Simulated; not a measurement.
The numbers below are computed, except where a source is named.
Ionisation ladder of nobelium, from No88+ to No101+. Each ion is in the ground configuration listed by NIST, and IE = E(next ion) - E(this ion), with E = 0 for the bare nucleus. Level of theory: Dirac Kohn-Sham, PBE, spin-unpolarised, spherical densities, point nucleus; open shells are shared between the two j in proportion to 2j + 1 (a radial shooting solver on a logarithmic mesh with Libxc functionals).

species  configuration  E (hartree)  IE, Delta-SCF (eV)  IE, NIST (eV)    kind  error (eV)
No88+     [Ne] 3s2 3p2  -25505.3430             13810.9          15000  theory     -1189.1
No89+     [Ne] 3s2 3p1  -24997.8021             14002.7          15200  theory     -1197.3
No90+         [Ne] 3s2  -24483.2127             15724.1          15600  theory      +124.1
No91+         [Ne] 3s1  -23905.3637             15918.0          15800  theory      +118.0
No92+             [Ne]  -23320.3872               34033          31700  theory     +2332.5
No93+     [He] 2s2 2p5  -22069.7145               34560          32200  theory     +2359.8
No94+     [He] 2s2 2p4  -20799.6644               35089          32700  theory     +2389.0
No95+     [He] 2s2 2p3  -19510.1689               35619          33200  theory     +2419.4
No96+     [He] 2s2 2p2  -18201.1811               36150          40500  theory     -4349.8
No97+     [He] 2s2 2p1  -16872.6863               36680          41200  theory     -4520.0
No98+         [He] 2s2  -15524.7200               42365          42100  theory      +265.0
No99+         [He] 2s1  -13967.8334               42845          42632  theory      +213.3
No100+            [He]  -12393.2969              167662         166050  theory     +1612.5
No101+             1s1   -6231.8142              169576         168804  theory      +772.3

Reference values: NIST Atomic Spectra Database (exp. = measured, semi-emp. = semi-empirical, theory = theoretical value adopted there). The ionisation energy per charge of the ion left behind rises most, in proportion, at No100+ ([He]), from 428.45 to 1660.0 eV. Spin polarisation and multiplet splitting are left out, so open shells lie too high by an amount that depends on their filling. Sharing an open shell by 2j + 1 raises it above the true ground level by a part of the spin-orbit splitting, which enters the differences from NIST. Nuclear size, the Breit interaction and QED, all absent here, shift the 1s and 2s values of heavy ions.

Beside tabulated values, note that spin-unpolarised runs miss the spin-polarisation part of the exchange energy of open shells.

Timing: 14 timed runs behind this needed 0.02 to 0.08 s of wall time each (median 0.05 s), on one thread (processor not recorded).
